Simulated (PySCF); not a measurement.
ClLi, triplet, geometry from GFN2-xTB (such geometries of metal compounds can be far from the true shape) (a higher spin typed on purpose: for a closed-shell molecule this is an excited state).

Input for PySCF:
```python
from pyscf import gto, scf, dft, solvent

mol = gto.Mole()
mol.atom = '''
    Li   -0.000000   -0.000000   -2.119923
    Cl    0.000000    0.000000    0.374104
'''
mol.basis = 'def2-svp'
mol.charge = 0
mol.spin = 2
mol.verbose = 3
mol.build()

mf = dft.UKS(mol)
mf.xc = 'pbe'
mf = mf.PCM()
mf.with_solvent.method = 'IEF-PCM'
mf.with_solvent.eps = 4.7113
mf.kernel()
```

Q: What does this run give for the Mulliken (on the basis functions themselves) charges in atom order, number of basis functions, dipole moment, HOMO energy?

A: 
```json
{
 "Mulliken (on the basis functions themselves) charges in atom order": "Li1 -0.11, Cl2 0.11",
 "number_of_basis_functions": "27",
 "dipole_moment": "3.96 D",
 "HOMO energy": "-2.48 eV"
}
```

These values belong to the state on which the SCF converged, which isn't shown to be the lowest.
